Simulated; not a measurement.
Reactions of C$_{2}$H$_{3}$NSe, SMILES `[SeH]C1=NC1`.

Isolated molecules relaxed with PBE0-D4/def2-TZVP; ΔE leaves out vibrations. CBS: MP2 limit from def2 TZ/QZ plus the TZ coupled-cluster correction, frozen cores. DFT in def2-TZVPP. def2 core potentials past Kr. For Ge, In, Se outer-core shells are correlated without core-valence functions, which leaves a few kJ/mol of doubt a bond. Scalar relativity is left out up to krypton. Each species was taken in one conformer, which may not be the lowest.

```json
{"reaction": "`[SeH]C1=NC1` + `C1[SiH2]S1` → `[SeH][SiH]1CS1` + `C1=NC1`", "CCSD(T)/CBS(def2) (kcal/mol)": "?"}
{"reaction": "`[SeH]C1=NC1` + `OBOCO` → `OCOB[SeH]` + `OC1=NC1`", "CCSD(T)/CBS(def2) (kcal/mol)": "?"}
{"reaction": "`[SeH]C1=NC1` + `[CH3][In]([SH])[Cl]` → `[CH3][In]([Cl])[SeH]` + `SC1=NC1`", "CCSD(T)/CBS(def2) (kcal/mol)": "-5.1"}
{"reaction": "`[SeH]C1=NC1` + `[NH]1[AlH][SiH2]1` → `[SeH][SiH]1[NH][AlH]1` + `C1=NC1`", "CCSD(T)/CBS(def2) (kcal/mol)": "-24.0"}
{"reaction": "`[SeH]C1=NC1` + `CC=N` → `CC(=N)[SeH]` + `C1=NC1`", "CCSD(T)/CBS(def2) (kcal/mol)": "-0.5"}
{"reaction": "`[SeH]C1=NC1` + `[F][GeH]([F])[F]` → `[F][Ge]([F])([F])[SeH]` + `C1=NC1`", "CCSD(T)/CBS(def2) (kcal/mol)": "-17.8"}
{"reaction": "`[SeH]C1=NC1` + `NC[SiH3]` → `NC([SiH3])[SeH]` + `C1=NC1`", "CCSD(T)/CBS(def2) (kcal/mol)": "4.8"}
```

**Question.** Fill in the missing values. (An estimate is asked.)

**Answer.** The program gave: `[SeH]C1=NC1` + `C1[SiH2]S1` → `[SeH][SiH]1CS1` + `C1=NC1`: -21.6 kcal/mol; `[SeH]C1=NC1` + `OBOCO` → `OCOB[SeH]` + `OC1=NC1`: +20.8 kcal/mol.

Largest T1 diagnostic: 0.015, for `[NH]1[AlH][SiH2]1`.

Wall-clock times of runs on species here (5 to 11 atoms): PBE0-D4/def2-TZVPP single point (18 runs), 1.1 to 4 s each; PBE0-D4/def2-TZVP vibrational analysis (14 runs), 29 s to 2.4 min each. They ran on 2 to 4 threads of various AMD EPYC, Arm Neoverse and Intel Xeon processors (where recorded). Some hosts were shared with other jobs. The program was a development build.
